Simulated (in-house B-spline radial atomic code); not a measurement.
Ionisation energies along the 79-electron series, configuration [Xe] 4f14 5d10 5f1, as differences of self-consistent energies. Dirac energy differences include first-order Breit, QED and recoil terms. NIST's values go from ground level to ground level; the uncertainty of those that are theory runs from under 0.1 % in few-electron ions to several per cent in heavy many-electron ones. Computed with an all-electron radial atomic-structure program (B-spline basis): Dirac-Hartree-Fock, average of the configuration, finite nuclei.

For ions that NIST doesn't list, the configuration is carried over from the isoelectronic series.

| ion | configuration after | ionisation energy (eV) | IE/(q+1)² (eV) | Breit and QED recoil part (eV) | tabulated value (eV) | computed minus tabulated (eV) |
| --- | --- | --- | --- | --- | --- | --- |
| Lr24+ | [Xe] 4f14 5d10 | 548.3 | 0.87728 | 0.090102 | 560 | -11.7 |
| Rf25+ | [Xe] 4f14 5d10 | 587.8 | 0.86948 | 0.085046 | - | - |
| Db26+ | [Xe] 4f14 5d10 | 628.4 | 0.86199 | 0.079037 | - | - |
| Sg27+ | [Xe] 4f14 5d10 | 670.2 | 0.8548 | 0.072054 | - | - |
| Bh28+ | [Xe] 4f14 5d10 | 713.1 | 0.8479 | 0.064074 | - | - |
| Hs29+ | [Xe] 4f14 5d10 | 757.1 | 0.84127 | 0.055086 | - | - |
| Mt30+ | [Xe] 4f14 5d10 | 802.3 | 0.83491 | 0.04504 | - | - |
| Ds31+ | [Xe] 4f14 5d10 | 848.7 | 0.82879 | 0.033924 | - | - |
| Rg32+ | [Xe] 4f14 5d10 | 896.1 | 0.82291 | 0.021706 | - | - |
| Cn33+ | [Xe] 4f14 5d10 | 944.7 | 0.81725 | 0.0083241 | - | - |
| Fl35+ | [Xe] 4f14 5d10 | 1045.3 | 0.80655 | -0.022077 | - | - |
| Mc36+ | [Xe] 4f14 5d10 | 1097.2 | 0.80149 | -0.03918 | - | - |
| Lv37+ | [Xe] 4f14 5d10 | 1150.3 | 0.79662 | -0.057631 | - | - |
| Ts38+ | [Xe] 4f14 5d10 | 1204.5 | 0.79191 | -0.077461 | - | - |
| Og39+ | [Xe] 4f14 5d10 | 1259.8 | 0.78737 | -0.098729 | - | - |

Where a p, d or f electron is removed, the computed value is a mean over both j, so it misses the tabulated one by a part of the spin-orbit splitting; averaging over terms and missing correlation add to the gap, relatively most at low charge.

Run times: 30 timed runs behind this needed 0.75 to 2.1 s of wall time each (median 1.2 s), on one thread (processor not recorded).
